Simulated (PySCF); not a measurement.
Structure problem from calculated spectra and properties.

Formula: C6H4N2.

- 13C NMR: chemical shifts (computed TMS as zero) by class: 156.2 (1 C), 142.5 (1 C), 140.0 (1 C), 137.0 (1 C), 130.8 (1 C), 123.0 (1 C) ppm [GIAO PBE0/pcSseg-1]
- NMR, other nuclei: isotropic shieldings of nuclei other than C and H, by class: -100 (1 N), -47 (1 N) ppm [GIAO PBE0/pcSseg-1]
- 1H NMR: chemical shifts (computed TMS as zero) by class: 9.08 (1 H), 8.08 (1 H), 7.92 (1 H), 7.56 (1 H) ppm [GIAO PBE0/pcSseg-1]
- Dipole: 5.75 D [PBE0/pcSseg-1]
- Rotational structure: rotational constants A, B, C: 5.924, 1.623, 1.274 GHz [GFN2-xTB]

Gas-phase values; electronic properties from PySCF, density fitting. Levels stand in brackets. Isolated species at its GFN2-xTB geometry, gas phase. NMR classes are plain means over equivalent atoms (diastereotopic ones count apart unless rotation or inversion swaps them), as if these changed places fast.

**Question.** Give a SMILES that accounts for the data.

**Answer.** Numbering: `[N:1]#[C:2][c:3]1[cH:4][cH:5][cH:6][cH:7][n:8]1`. Its formula, C6H4N2, gives 6 degrees of unsaturation: 1 ring and 5 π bonds in the structure found (Kekulé form). 6 carbons fall into 6 classes; from least to most shielded: aromatic CH next to a ring nitrogen [C7] (156.2 ppm), aromatic CH carbon [C5] (142.5 ppm), substituted aromatic carbon [C3] (140.0 ppm), aromatic CH carbon [C4] (137.0 ppm), aromatic CH carbon [C6] (130.8 ppm), nitrile carbon [C2] (123.0 ppm). Hydrogen classes from least to most shielded: 1 H on an aromatic CH next to a ring nitrogen, C7 (9.08 ppm), 1 H on an aromatic CH carbon, C5 (8.08 ppm), 1 H on an aromatic CH carbon, C4 (7.92 ppm), 1 H on an aromatic CH carbon, C6 (7.56 ppm). The other shieldings belong to: -100 ppm, pyridine-type nitrogen [N8]; -47 ppm, nitrile nitrogen [N1]. The optimised geometry has point group Cs and is an asymmetric top. Structure: `N#Cc1ccccn1`. Computed isomers that give other values at the same levels: `N#Cc1cccnc1` (13C chemical shifts (computed TMS as zero) by class: 160.6 (1 C), 158.2 (1 C), 147.2 (1 C), 128.2 (1 C), 122.7 (1 C), 114.2 (1 C) ppm); `C=C1CC1(C#N)C#N` (13C chemical shifts (computed TMS as zero) by class: 135.6 (1 C), 119.9 (2 C), 117.2 (1 C), 23.5 (1 C), 0.7 (1 C) ppm); `C=C/C(C#N)=C\C#N` (rotational constant A: 3.730 GHz; this holds for the one conformer computed). The assignments are read from this structure; whether some other isomer fits the data as well wasn't checked.

Cost: 4 timed runs behind this (inputs of 12 atoms) took 15 to 33 s of wall time each, on one thread of Intel Xeon Platinum 8488C (where recorded). Some hosts were shared, so the times are rough.
